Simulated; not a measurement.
Values are calculated unless marked as measured or tabulated.
Ionisation of the berkelium ion Bk+, [Rn] 5f9 7s1, to Bk2+, [Rn] 5f9, under several functionals. Scalar-relativistic Kohn-Sham, spin-unpolarised, spherical densities, point nucleus; a radial shooting solver on a logarithmic mesh with Libxc functionals.

[
 {"functional": "XLYP", "E(Bk+) (hartree)": "-32080.0346", "Exc (hartree)": "-522.8107", "IE (eV)": "12.385", "-e(HOMO) (eV)": "9.339", "<r> HOMO (bohr)": "3.625", "IE error (eV)": "+0.485"},
 {"functional": "BP86", "E(Bk+) (hartree)": "-32080.2448", "Exc (hartree)": "-523.0552", "IE (eV)": "12.226", "-e(HOMO) (eV)": "9.437", "<r> HOMO (bohr)": "3.599", "IE error (eV)": "+0.326"},
 {"functional": "OLYP", "E(Bk+) (hartree)": "-32087.3744", "Exc (hartree)": "-530.5727", "IE (eV)": "11.997", "-e(HOMO) (eV)": "8.848", "<r> HOMO (bohr)": "3.695", "IE error (eV)": "+0.097"},
 {"functional": "HCTH/407", "E(Bk+) (hartree)": "-32093.2568", "Exc (hartree)": "-536.7014", "IE (eV)": "12.316", "-e(HOMO) (eV)": "9.211", "<r> HOMO (bohr)": "3.698", "IE error (eV)": "+0.416"},
 {"functional": "BLYP", "E(Bk+) (hartree)": "-32078.5657", "Exc (hartree)": "-521.3550", "IE (eV)": "12.310", "-e(HOMO) (eV)": "9.310", "<r> HOMO (bohr)": "3.617", "IE error (eV)": "+0.410"}
]

NIST Atomic Spectra Database: 11.9 eV (semi-empirical). Closest: OLYP. The Delta-SCF values span 0.39 eV, the total energies 14.69 hartree. The highest occupied level is 7s. Spin polarisation and multiplet splitting are left out, so open shells lie too high by an amount that depends on their filling. Spin-orbit splitting is averaged out at the scalar-relativistic level.

Beside tabulated values, note that spin-unpolarised runs miss the spin-polarisation part of the exchange energy of open shells, and scalar-relativistic runs lack spin-orbit coupling.

Time and hardware: 10 timed runs behind this took 0.22 to 0.27 s of wall time each (median 0.26 s), on one thread (processor not recorded).
